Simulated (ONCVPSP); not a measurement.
# Building the ONCV potential for actinium (Ac) (PBEsol, scalar-relativistic).

The input file (ONCVPSP 4.0.1):

```
# ATOM AND REFERENCE CONFIGURATION
# atsym  z   nc   nv     iexc    psfile
  Ac 89.00   13    4  -116133      upf
#
#   n    l    f
    1    0    2.00
    2    0    2.00
    2    1    6.00
    3    0    2.00
    3    1    6.00
    3    2   10.00
    4    0    2.00
    4    1    6.00
    4    2   10.00
    4    3   14.00
    5    0    2.00
    5    1    6.00
    5    2   10.00
    6    0    2.00
    6    1    6.00
    6    2    1.00
    7    0    2.00
#
# PSEUDOPOTENTIAL AND OPTIMIZATION
# lmax
    3
#
#   l,   rc,      ep,       ncon, nbas, qcut
    0    2.95    0.00    5   10    3.60
    1    3.10    0.00    5    8    5.40
    2    3.10    0.00    4    8    2.80
    3    3.40    0.03    3    8    3.10
#
# LOCAL POTENTIAL
# lloc, lpopt,  rc(5),   dvloc0
    4    5    2.45    3.00
#
# VANDERBILT-KLEINMAN-BYLANDER PROJECTORs
# l, nproj, debl
    0    2    1.30
    1    1    2.40
    2    2    1.30
    3    2    1.00
#
# MODEL CORE CHARGE
# icmod, fcfact, rcfact
    0    0.00    0.00
#
# LOG DERIVATIVE ANALYSIS
# epsh1, epsh2, depsh
   -3.00    5.00    0.02
#
# OUTPUT GRID
# rlmax, drl
    6.00    0.01
#
# TEST CONFIGURATIONS
# ncnf
    4
# nvcnf
#   n    l    f
    4
    6    0    2.00
    6    1    6.00
    6    2    1.00
    7    0    1.00
#
    4
    6    0    2.00
    6    1    6.00
    6    2    1.00
    7    0    0.00
#
    4
    6    0    2.00
    6    1    6.00
    6    2    0.00
    7    0    0.00
#
    4
    6    0    2.00
    6    1    5.00
    6    2    1.00
    7    0    2.00
#
```

Command:

```bash
oncvpsp.x < Ac.dat > Ac.out
```

Output (shortened: citation, most of the input echo, consistency checks and plot data are left out):

```
ONCVPSP  (Optimized Norm-Conservinng Vanderbilt PSeudopotential)
scalar-relativistic version 4.0.1

#   n    l    f        energy (Ha)
    1    0    2.00    -3.9354695E+03
    2    0    2.00    -7.2652472E+02
    2    1    6.00    -6.0986953E+02
    3    0    2.00    -1.8116490E+02
    3    1    6.00    -1.4851409E+02
    3    2   10.00    -1.1880359E+02
    4    0    2.00    -4.5000076E+01
    4    1    6.00    -3.4325650E+01
    4    2   10.00    -2.3116362E+01
    4    3   14.00    -1.1053732E+01
    5    0    2.00    -9.6560919E+00
    5    1    6.00    -6.4333917E+00
    5    2   10.00    -2.9436261E+00
    6    0    2.00    -1.4937808E+00
    6    1    6.00    -7.4011725E-01
    6    2    1.00    -8.3420637E-02
    7    0    2.00    -1.4605582E-01

Reference configufation results
  iterations    23
  all-electron total energy (Ha)   -2.56974433D+04

Begin loop to  construct optimized pseudo wave functions
and semi-local pseudopoentials for all angular momenta

Calculating optimized projector #   1

 for l=   0

    Fraction of norm inside rc  0.985692
    Optimizing pswf for qcut=   3.60 a_B^-1,  ecut=   6.49 Ha
    Residual kinetic energy error=  8.25D-05 Ha

    Energy error per electron        Cutoff
         Ha          eV             Ha
         0.01000     0.27211        1.86
         0.00100     0.02721        4.63
         0.00010     0.00272        6.65
         0.00001     0.00027       30.68

Calculating optimized projector #   2

 for l=   0

    Fraction of norm inside rc  0.149988
    Optimizing pswf for qcut=   3.60 a_B^-1,  ecut=   6.49 Ha
    Residual kinetic energy error=  1.47D-04 Ha

    Energy error per electron        Cutoff
         Ha          eV             Ha
         0.01000     0.27211        1.71
         0.00100     0.02721        4.79
         0.00010     0.00272        7.54
         0.00001     0.00027       33.01

Calculating optimized projector #   1

 for l=   1

    Fraction of norm inside rc  0.940514
    Optimizing pswf for qcut=   5.40 a_B^-1,  ecut=  14.59 Ha
    Residual kinetic energy error=  1.32D-07 Ha

    Energy error per electron        Cutoff
         Ha          eV             Ha
         0.01000     0.27211        4.22
         0.00100     0.02721        8.48
         0.00010     0.00272       10.60
         0.00001     0.00027       12.25

   Wellstate for l =  2  n =  8
     eigenvalue =   1.2166
     asymptotic potential =   1.7166
     half-point radius =  5.8140

Calculating optimized projector #   1

 for l=   2

    Fraction of norm inside rc  0.457407
    Optimizing pswf for qcut=   2.80 a_B^-1,  ecut=   3.91 Ha
    Residual kinetic energy error=  5.66D-04 Ha

    Energy error per electron        Cutoff
         Ha          eV             Ha
         0.01000     0.27211        2.56
         0.00100     0.02721        3.68
         0.00010     0.00272        6.75
         0.00001     0.00027       20.31

Calculating optimized projector #   2

 for l=   2

    Fraction of norm inside rc  0.182377
    Optimizing pswf for qcut=   2.80 a_B^-1,  ecut=   3.91 Ha
    Residual kinetic energy error=  3.98D-03 Ha

    Energy error per electron        Cutoff
         Ha          eV             Ha
         0.01000     0.27211        3.56
         0.00100     0.02721        4.63
         0.00010     0.00272        8.84
         0.00001     0.00027       18.27

WARNING wellstate: localized bound state found for n= 5 l= 3
WARNING this state with energy  0.00019188
WARNING will be used for the first projector

   Wellstate for l =  3  n =  7
     eigenvalue =   1.0002
     asymptotic potential =   1.5002
     half-point radius =  5.9950

Calculating optimized projector #   1

 for l=   3

    Fraction of norm inside rc  0.851154
    Optimizing pswf for qcut=   3.10 a_B^-1,  ecut=   4.79 Ha
    Residual kinetic energy error=  2.88D-02 Ha

    Energy error per electron        Cutoff
         Ha          eV             Ha
         0.01000     0.27211        9.35
         0.00100     0.02721       29.05
         0.00010     0.00272       83.04

Calculating optimized projector #   2

 for l=   3

    Fraction of norm inside rc  0.359410
    Optimizing pswf for qcut=   3.10 a_B^-1,  ecut=   4.79 Ha
    Residual kinetic energy error=  2.70D-01 Ha

    Energy error per electron        Cutoff
         Ha          eV             Ha
         0.01000     0.27211       25.57
         0.00100     0.02721       39.41
         0.00010     0.00272       78.85

Construct Vanderbilt / Kleinmman-Bylander projectors

B matrix Hermiticity error, ll=   0
   1   2    1.1189E-04

  Orthonormal projector coefficients -1.1957E+00  8.3219E-01

B matrix Hermiticity error, ll=   2
   1   2   -6.4848E-05

  Orthonormal projector coefficients -4.8601E-01  1.4016E-01

B matrix Hermiticity error, ll=   3
   1   2   -8.6460E-05

  Orthonormal projector coefficients -3.8011E+00 -1.7613E+00

Pseudoatom total energy  -29.853934

Diagnostic tests using Vanderbilt-Kleinman-Bylander pseudopotentials
  1 or more projectors used as specified by nproj input data

   l    rcore       rmatch      e in        delta e   norm test  slope test

   0   2.9534767   3.0431506  -1.4937808   0.0000006   1.0001397   1.0001293
   0   2.9534767   3.0431506  -0.1460558   0.0000003   1.0000149   1.0000117

   1   3.1168462   3.2114804  -0.7401172  -0.0000001   0.9999995   0.9999990

   2   3.1168462   3.2114804  -0.0834206   0.0000003   1.0000250   1.0000292
   2   3.1168462   3.2114804   1.2165794   0.0000115   1.0001237   1.0001237

   3   3.4094559   3.5129744   0.0001919  -0.0002418   0.9984368   0.9984368
   3   3.4094559   3.5129744   1.0001919  -0.0010141   1.0000046   1.0000046

 Testing for bound ghosts
   n   l    E NL Schr. Eq   E Basis Diag.   E Cutoff

   1   0       -1.493780       -1.493779     51.70
   2   0       -0.146055       -0.141638     51.70

   2   1       -0.740117       -0.740113     23.11

   3   2       -0.083420       -0.081726     35.39

   4   3       -0.000017        0.001154     33.46

 Testing for highly-localized positive-energy ghosts
       l    <radius>/rc     E Basis Diag.   E Cutoff

Test configuration 0

   n   l     f        eae           eps        diff
   1   0  2.0000-3935.46954527
   2   0  2.0000 -726.52471717
   2   1  6.0000 -609.86952548
   3   0  2.0000 -181.16489511
   3   1  6.0000 -148.51408653
   3   2 10.0000 -118.80358663
   4   0  2.0000  -45.00007590
   4   1  6.0000  -34.32564960
   4   2 10.0000  -23.11636200
   4   3 14.0000  -11.05373150
   5   0  2.0000   -9.65609187
   5   1  6.0000   -6.43339171
   5   2 10.0000   -2.94362608
   6   0  2.0000   -1.49378079   -1.49378016    6.31D-07
   6   1  6.0000   -0.74011725   -0.74011733   -8.13D-08
   6   2  1.0000   -0.08342064   -0.08342033    3.09D-07
   7   0  2.0000   -0.14605582   -0.14605550    3.27D-07

    Total energies and differences
      AE_ref= -2.56974433D+04  AE_tst= -2.56974433D+04  dif=  0.00D+00
      PS_ref= -2.98539337D+01  PS_tst= -2.98539337D+01  dif=  6.39D-14
      PSP excitation error= -6.39D-14

Test configuration 1

   n   l     f        eae           eps        diff
   1   0  2.0000-3935.68504656
   2   0  2.0000 -726.73965718
   2   1  6.0000 -610.08446339
   3   0  2.0000 -181.37986086
   3   1  6.0000 -148.72905089
   3   2 10.0000 -119.01851887
   4   0  2.0000  -45.21501683
   4   1  6.0000  -34.54057355
   4   2 10.0000  -23.33126348
   4   3 14.0000  -11.26863159
   5   0  2.0000   -9.87072812
   5   1  6.0000   -6.64789949
   5   2 10.0000   -3.15780816
   6   0  2.0000   -1.70698800   -1.70825496   -1.27D-03
   6   1  6.0000   -0.95213444   -0.95227636   -1.42D-04
   6   2  1.0000   -0.27475934   -0.27461666    1.43D-04
   7   0  1.0000   -0.32005255   -0.32018380   -1.31D-04

    Total energies and differences
      AE_ref= -2.56974433D+04  AE_tst= -2.56972118D+04  dif=  2.31D-01
      PS_ref= -2.98539337D+01  PS_tst= -2.96223813D+01  dif=  2.32D-01
      PSP excitation error= -1.19D-04

Test configuration 2

   n   l     f        eae           eps        diff
   1   0  2.0000-3935.93592602
   2   0  2.0000 -726.98979109
   2   1  6.0000 -610.33458763
   3   0  2.0000 -181.62997802
   3   1  6.0000 -148.97916289
   3   2 10.0000 -119.26859974
   4   0  2.0000  -45.46502090
   4   1  6.0000  -34.79054155
   4   2 10.0000  -23.58119312
   4   3 14.0000  -11.51855450
   5   0  2.0000  -10.12007483
   5   1  6.0000   -6.89698598
   5   2 10.0000   -3.40630549
   6   0  2.0000   -1.95325664   -1.95649734   -3.24D-03
   6   1  6.0000   -1.19506475   -1.19553030   -4.66D-04
   6   2  1.0000   -0.48996283   -0.48963364    3.29D-04

    Total energies and differences
      AE_ref= -2.56974433D+04  AE_tst= -2.56967988D+04  dif=  6.44D-01
      PS_ref= -2.98539337D+01  PS_tst= -2.92090060D+01  dif=  6.45D-01
      PSP excitation error= -4.95D-04

Test configuration 3

psatom: WARNING lschvkbb convergence error n,l,iter=   3   2   4
ea(ii),et,emin,emax -9.014934E-02 -9.916427E-02 -9.916427E-02 -9.916427E-02
run_config: WARNING for fully non-local PS atom, stg. 1
 WARNING no output for configuration 4

Test configuration 4

   n   l     f        eae           eps        diff
   1   0  2.0000-3935.85105532
   2   0  2.0000 -726.90271790
   2   1  6.0000 -610.24778130
   3   0  2.0000 -181.54142593
   3   1  6.0000 -148.89062315
   3   2 10.0000 -119.18006783
   4   0  2.0000  -45.37539610
   4   1  6.0000  -34.70080430
   4   2 10.0000  -23.49134131
   4   3 14.0000  -11.42860428
   5   0  2.0000  -10.02761657
   5   1  6.0000   -6.80383501
   5   2 10.0000   -3.31103099
   6   0  2.0000   -1.83506692   -1.83850249   -3.44D-03
   6   1  5.0000   -1.05985883   -1.06053696   -6.78D-04
   6   2  1.0000   -0.33895149   -0.33852499    4.26D-04
   7   0  2.0000   -0.36371381   -0.36382451   -1.11D-04

    Total energies and differences
      AE_ref= -2.56974433D+04  AE_tst= -2.56965484D+04  dif=  8.95D-01
      PS_ref= -2.98539337D+01  PS_tst= -2.89579995D+01  dif=  8.96D-01
      PSP excitation error= -1.08D-03
```

The run took about 4.1 s on one core of a shared server CPU.
